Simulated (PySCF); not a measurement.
Isomers of C5H10OSi, one conformer each. Computed with core-valence-separated Tamm–Dancoff BHandHLYP/aug-pcX-1 (pcseg-1 on H, def2-SVPD on Si) in PySCF, non-relativistic, gas phase, PBE0-D3(BJ)/def2-SVP geometry. BHandHLYP without relativity tends to put these K edges a few eV too low, so spacings mean more than positions.

P. `[SiH3]OC[C@]12C[C@H]1C2`
Q. `C=COC(=C)C[SiH3]`
R. `C=C/C=C\O[SiH2]C`
S. `CC#C[Si@H](CC)O`
T. `CO/C=C/[C@@H]1C[SiH2]1`

Main lines, eV (oscillator strength):
1. C K: 282.9 (0.046), 282.9 (0.049), 283.3 (0.058), 283.5 (0.059), 285.2 (0.011); O K: 531.7 (0.017), 533.4 (0.026), 533.8 (0.006), 534.3 (0.009), 534.6 (0.008)
2. C K: 282.8 (0.055), 283.1 (0.051), 284.2 (0.069), 284.6 (0.072), 285.5 (0.009); O K: 534.0 (0.019), 534.2 (0.003), 535.1 (0.003), 535.6 (0.017), 535.8 (0.002)
3. C K: 283.5 (0.056), 284.5 (0.068), 284.7 (0.028), 284.9 (0.036), 285.6 (0.014); O K: 533.8 (0.016), 534.2 (0.015), 534.4 (0.003), 535.2 (0.002), 535.5 (0.003)
4. C K: 286.0 (0.031), 286.1 (0.038), 286.2 (0.026), 286.2 (0.021), 286.2 (0.083); O K: 532.5 (0.010), 533.8 (0.011), 534.0 (0.011), 534.2 (0.011), 534.4 (0.015)
5. C K: 282.3 (0.056), 282.7 (0.051), 283.0 (0.050), 284.2 (0.067), 285.6 (0.009); O K: 532.8 (0.012), 533.3 (0.011), 534.2 (0.004), 534.8 (0.003), 535.2 (0.012)
Listed: the first five lines at most of each edge with a tenth or more of its strongest line's intensity; roots within 0.03 eV on the same or equivalent atoms are summed. Only the lowest roots were sought, and the top ones are left out.

Problem. Which spectrum belongs to which isomer?

Solution. 1 = S, 2 = Q, 3 = T, 4 = P, 5 = R.
- P: first C line listed at 286.0 eV, hole on the sp3 carbon at a ring junction; first O line listed at 532.5 eV, hole on the silyl ether oxygen.
- Q: first C line listed at 282.8 eV, hole on the terminal =CH2 carbon (1s→π*); first O line listed at 534.0 eV, hole on the ether oxygen.
- R: first C line listed at 282.3 eV, hole on the terminal =CH2 carbon (1s→π*); first O line listed at 532.8 eV, hole on the silyl ether oxygen.
- S: first C line listed at 282.9 eV, hole on the alkyne carbon (1s→π*); first O line listed at 531.7 eV, hole on the silanol oxygen.
- T: first C line listed at 283.5 eV, hole on the alkene CH carbon (1s→π*); first O line listed at 533.8 eV, hole on the ether oxygen.

Problem. What are the ground-state energies of the isomers at BHandHLYP/aug-pcX-1 (pcseg-1 on H, def2-SVPD on Si), relative to the lowest?

Solution. P 194.8, Q 179.7, R 22.1, S 0.0, T 255.0 kJ/mol (electronic energies on these geometries, no dispersion or zero-point terms).

Timing: 5 timed runs behind this (inputs of 17 atoms) took 30 to 65 s of wall time each (median 34 s), on one thread of various Arm Neoverse processors. The hosts were shared, so the times are rough.
